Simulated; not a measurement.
Species: P12+. Configuration: 1s1.5 2s1 3s0.5 (fractional occupations, a model configuration). Calculated with a radial shooting solver on a logarithmic mesh with Libxc functionals: Dirac Kohn-Sham, PBE, spin-unpolarised, spherical densities, point nucleus.

Unscreened Slater integrals over Kohn-Sham orbitals (cm^-1). Large and small components are both included.

F0(3s1/2,3s1/2): 197870
F0(3s1/2,2s1/2): 251820
G0(3s1/2,2s1/2): 21801
F0(3s1/2,1s1/2): 295960
G0(3s1/2,1s1/2): 15992
F0(2s1/2,2s1/2): 465010
F0(2s1/2,1s1/2): 650540
G0(2s1/2,1s1/2): 65220
F0(1s1/2,1s1/2): 2030800

The calculation behind this took 0.05 s (wall time) on one thread (processor not recorded).
